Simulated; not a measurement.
The numbers below are computed, except where a source is named.
Neutral dubnium, 105 electrons, occupied as [Rn] 5f14 6d2.5 7s2 7p0.5 (fractional occupations, a model configuration).

Level of theory: scalar-relativistic Kohn-Sham, PBE, spin-polarised, spherical densities, finite nucleus; open shells are filled with parallel spins first (spin-orbit coupling, left out, can overturn this in heavy ions); Fermi nuclear charge, rms radius 5.96 fm (estimated from 0.836 A^(1/3) + 0.57 fm) (a radial shooting solver on a logarithmic mesh with Libxc functionals).

Energy parts (Ry):
total: -78896.4485
kinetic: 99300.2062
electron-nucleus: -205682.3277
Hartree: 28692.2374
exchange-correlation: -1206.5644

Orbitals (lengths in bohr, moments of r in powers of bohr; r(90%) holds 90 % of the orbital's charge):
| orbital | occ. | eigenvalue (Ry) | r(90%) |
|---|---|---|---|
| 1s up | 1 | -11879.58 | 0.0208 |
| 1s down | 1 | -11879.58 | 0.0208 |
| 2s up | 1 | -2344.643 | 0.0730 |
| 2s down | 1 | -2344.639 | 0.0730 |
| 2p up | 3 | -1837.772 | 0.0743 |
| 2p down | 3 | -1837.769 | 0.0743 |
| 3s up | 1 | -616.3393 | 0.177 |
| 3s down | 1 | -616.3386 | 0.177 |
| 3p up | 3 | -479.6053 | 0.192 |
| 3p down | 3 | -479.6046 | 0.192 |
| 3d up | 5 | -384.7502 | 0.181 |
| 3d down | 5 | -384.7485 | 0.181 |
| 4s up | 1 | -169.0645 | 0.368 |
| 4s down | 1 | -169.0623 | 0.368 |
| 4p up | 3 | -124.6729 | 0.408 |
| 4p down | 3 | -124.6709 | 0.408 |
| 4d up | 5 | -88.51827 | 0.431 |
| 4d down | 5 | -88.51578 | 0.431 |
| 4f up | 7 | -53.16501 | 0.428 |
| 4f down | 7 | -53.16276 | 0.428 |
| 5s up | 1 | -40.57688 | 0.725 |
| 5s down | 1 | -40.57133 | 0.725 |
| 5p up | 3 | -26.12038 | 0.836 |
| 5p down | 3 | -26.11595 | 0.836 |
| 5d up | 5 | -13.42077 | 0.977 |
| 5d down | 5 | -13.41657 | 0.976 |
| 5f up | 7 | -1.83300 | 1.41 |
| 5f down | 7 | -1.81521 | 1.39 |
| 6s up | 1 | -6.27236 | 1.58 |
| 6s down | 1 | -6.23870 | 1.57 |
| 6p up | 3 | -2.84008 | 2.04 |
| 6p down | 3 | -2.76988 | 2.03 |
| 6d up | 2.5 | -0.33104 | 3.85 |
| 6d down | 0 | -0.22671 | 4.01 |
| 7s up | 1 | -0.56540 | 4.44 |
| 7s down | 1 | -0.46524 | 4.59 |
| 7p up | 0.5 | -0.14208 | 7.43 |

The highest occupied level is 7p up at -1.933 eV. The configuration is held as typed, so some empty levels lie below it. The electron density at the nucleus is 2.137e+07 e/bohr^3 (large components only). The density falls to 0.001 e/bohr^3 at r = 5.00 bohr.

Timing: the calculation behind this needed 0.41 s (wall time) on one thread (processor not recorded).
